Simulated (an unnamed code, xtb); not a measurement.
## Two isomers of C5H6GeO2

Structure I is `O=C1C=CC(=O)[CH]1[GeH3]`, a singlet and structure II is `O=C(O)C1=[CH][GeH2][CH]=C1`, a singlet. Both are isolated molecules in the gas phase, relaxed with PBE-D3(BJ)/def2-SVP; the shapes shown needn't be the lowest conformers.

I (Å):

```json
{"atom": "C", "x (Å)": "-0.7879", "y (Å)": "-0.1540", "z (Å)": "-1.2226"}
{"atom": "C", "x (Å)": "-1.1122", "y (Å)": "-1.5920", "z (Å)": "-1.5017"}
{"atom": "C", "x (Å)": "-0.0337", "y (Å)": "-2.3778", "z (Å)": "-1.2647"}
{"atom": "C", "x (Å)": "1.1290", "y (Å)": "-1.5506", "z (Å)": "-0.8011"}
{"atom": "C", "x (Å)": "0.6408", "y (Å)": "-0.1116", "z (Å)": "-0.6966"}
{"atom": "Ge", "x (Å)": "0.7237", "y (Å)": "0.5699", "z (Å)": "1.1847"}
{"atom": "O", "x (Å)": "-1.5480", "y (Å)": "0.7879", "z (Å)": "-1.3807"}
{"atom": "O", "x (Å)": "2.2448", "y (Å)": "-1.9753", "z (Å)": "-0.5470"}
{"atom": "H", "x (Å)": "-2.1087", "y (Å)": "-1.9008", "z (Å)": "-1.8493"}
{"atom": "H", "x (Å)": "0.0438", "y (Å)": "-3.4689", "z (Å)": "-1.3763"}
{"atom": "H", "x (Å)": "1.2782", "y (Å)": "0.5886", "z (Å)": "-1.2749"}
{"atom": "H", "x (Å)": "0.1683", "y (Å)": "2.0117", "z (Å)": "1.1975"}
{"atom": "H", "x (Å)": "-0.1500", "y (Å)": "-0.3621", "z (Å)": "2.0614"}
{"atom": "H", "x (Å)": "2.1980", "y (Å)": "0.5304", "z (Å)": "1.6450"}
```

II (Å):

```xyz
14

C    -0.1434   -1.9369   -1.9178
C     0.0949   -0.9775   -0.7986
C    -0.8424   -0.6282    0.1297
C     1.6645    0.5091    0.3253
C     1.4449   -0.3630   -0.6908
Ge    0.0053    0.6505    1.3519
O     0.6970   -2.2461   -2.7474
O    -1.4029   -2.4425   -1.9278
H    -1.4290   -3.0490   -2.6989
H    -1.8607   -1.0394    0.1165
H    -0.6568    2.0529    1.3378
H     0.0942    0.1431    2.8147
H     2.6281    1.0126    0.4858
H     2.1991   -0.6474   -1.4427
```

Task: Which of the two would you expect CCSD(T)/def2-SVP + ΔMP2/def2-TZVPP electronic energies to favour?

Result: Structure II; the calculation gives E(II) − E(I) = −0.203 eV.

Level by level:

```csv
level,geometry,E(II) − E(I) (eV),departure from the last row (eV),"job, with rough time for the two"
GFN2-xTB,GFN2-xTB,+0.445,+0.647,optimisation
HF/STO-3G,GFN2-xTB,+0.370,+0.573,"single point, 1.8 s"
r2SCAN-D4/def2-SVP,GFN2-xTB,−0.115,+0.088,"single point, 8.1 s"
PBE-D3(BJ)/def2-SVP,PBE-D3(BJ)/def2-SVP,−0.047,+0.156,"optimisation, 54 s"
HF/def2-SVP,PBE-D3(BJ)/def2-SVP,−0.027,+0.176,part of the CCSD(T) run
MP2/def2-SVP,PBE-D3(BJ)/def2-SVP,−0.095,+0.108,part of the CCSD(T) run
CCSD(T)/def2-SVP,PBE-D3(BJ)/def2-SVP,−0.083,+0.120,single point
CCSD(T)/def2-SVP + ΔMP2/def2-TZVPP,PBE-D3(BJ)/def2-SVP,−0.203,,"single point, 4.3 min"
```

As drawn, II has 1 C–O, 1 C=C, 1 C–Ge, 1 O–H in place of 1 C=O, 2 C–C, 1 Ge–H.

GFN2-xTB, HF/STO-3G put the two in the other order. The largest departure from CCSD(T)/def2-SVP + ΔMP2/def2-TZVPP is that of GFN2-xTB, 0.647 eV. The last row adds to CCSD(T) the change of the MP2 difference between the two basis sets, here −0.120 eV.

With thermal terms from frequencies at re-optimised GFN2-xTB minima (ideal gas, soft modes damped towards free rotors, one conformer each, 298.15 K, 1 atm): the zero-point term adds +0.067 eV; ΔH is −0.142 and ΔG −0.111 eV.

The correlated steps freeze 16 core orbitals; the filled d shell of Ge is correlated, in a basis made for valence electrons. Codes used: unnamed code, xtb 6.7.1; the last row on 2 threads of Intel(R) Xeon(R) Processor @ 2.70GHz on a shared host.
